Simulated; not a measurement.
The numbers below are computed, except where a source is named.
Task: Species: Cf2+. Configuration: [Rn] 5f10 (the NIST ground configuration). Level of theory: Dirac Kohn-Sham, exchange-only PBE, spin-unpolarised, spherical densities, finite nucleus; open shells fill j = l - 1/2 first; Fermi nuclear charge, rms radius 5.84 fm (estimated from 0.836 A^(1/3) + 0.57 fm) (a radial shooting solver on a logarithmic mesh with Libxc functionals). Some entries of the table are withheld. Estimate them.

orbital,occ.,eigenvalue (eV),<1/r> (bohr^-1)
1s1/2,2,(1),137.7
2s1/2,2,-25871.61,35.37
2p1/2,2,-25038.63,35.41
2p3/2,4,-19772.64,24.53
3s1/2,2,-6669.037,12.77
3p1/2,2,-6280.521,12.70
3p3/2,4,-5047.197,9.808
3d3/2,4,(2),9.713
3d5/2,6,(3),9.171
4s1/2,2,(4),5.481
4p1/2,2,-1588.025,5.376
4p3/2,4,-1256.345,4.387
4d3/2,4,-970.3752,4.213
4d5/2,6,-910.8394,4.022
4f5/2,6,-534.0474,3.778
4f7/2,8,-517.7318,3.706
5s1/2,2,-411.8238,2.478
5p1/2,2,-338.2489,2.367
5p3/2,4,-253.9686,1.990
5d3/2,4,-145.9902,1.770
5d5/2,6,-133.4742,1.693
6s1/2,2,-68.7341,1.028
6p1/2,2,-47.1368,0.9091
6p3/2,4,-34.2317,0.7435
5f5/2,6,-17.6788,1.152
5f7/2,4,-16.0667,1.112
7s1/2,0,-15.0265,0.3709
6d3/2,0,-12.8663,0.4670
6d5/2,0,-12.1820,0.4406

Result: 
(1) 1s1/2 eigenvalue (eV): -135121.1
(2) 3d3/2 eigenvalue (eV): -4432.066
(3) 3d5/2 eigenvalue (eV): -4191.417
(4) 4s1/2 eigenvalue (eV): -1768.207

Cost: the run behind this took 0.22 s on one thread (processor not recorded).
